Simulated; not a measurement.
An input meant for Pd₂Se₃ (charge 0, singlet; atoms displaced at random, 0.03 Å in each coordinate).

```yaml
crystal:
  periodic: [false, false, false]
  atoms:
    - {symbol: Pd, position_ang: [-0.606706, 0.146087, -0.992200]}
    - {symbol: Pd, position_ang: [-0.129171, 0.641688, 1.714455]}
    - {symbol: Se, position_ang: [1.211788, -0.971928, 0.475252]}
    - {symbol: Se, position_ang: [-0.587603, 2.253085, 0.018847]}
    - {symbol: Se, position_ang: [0.120398, -2.154873, -1.256878]}
basis:
  gaussian: {orbitals: def2-mTZVP}
total_charge: -2
magnetization: {spin_polarized: true, initial_magnetization: 0}
hamiltonian: {xc: {name: B97}}
scf: {omitted_lower_state_checks: [starts]}
```

```sh
$ dft run in.yaml --threads 4 --pin off --events-out ev --progress --plain --max-ram 4787MiB
```

It prints (some lines left out):

```
Functional definition: B97
1738 factors; integrals over basis functions are off by at most 4.8e-4 eV
mean field evaluation 1: about -202997.9870 eV, gradient 3.9e1 eV
mean field evaluation 2: about -202966.6516 eV, gradient 9.4e1 eV
mean field evaluation 4: about -203004.1670 eV, gradient 8.8e0 eV
mean field evaluation 8: about -203004.6421 eV, gradient 8.7e-1 eV
mean field evaluation 16: about -203004.7601 eV, gradient 7.1e-3 eV
mean field -203004.76012682 eV, -7460.2873330919 hartree, gradient 2.2e-5 eV, S^2 0.000000; 0 other end points of the search recorded, 0 dependent functions left out
reference -203004.76014973 eV, -7460.2873339340 hartree; 70, 70 occupied and 104, 104 virtual orbitals, 1738 factors
Total energy: -203004.76014973 eV, -7460.2873339340 hartree
Checks for a lower state left out: starts
```

In this input the charge is far from what the species holds (-2 typed, 0 meant). Self-consistency was reached. The result belongs to that input, not to the species as meant.

In the def2 sets Pd takes a core potential; there is no spin–orbit coupling. A multiply charged anion in the gas phase is held together partly by the finite basis. The highest occupied level of an anion often lies above zero with these methods, and sets without diffuse functions describe the outer electron poorly.

Cost: the calculation behind this (5 atoms in its input) needed 53 s on 4 threads of Arm Neoverse N1. The host was shared with other jobs. The program was a development build.
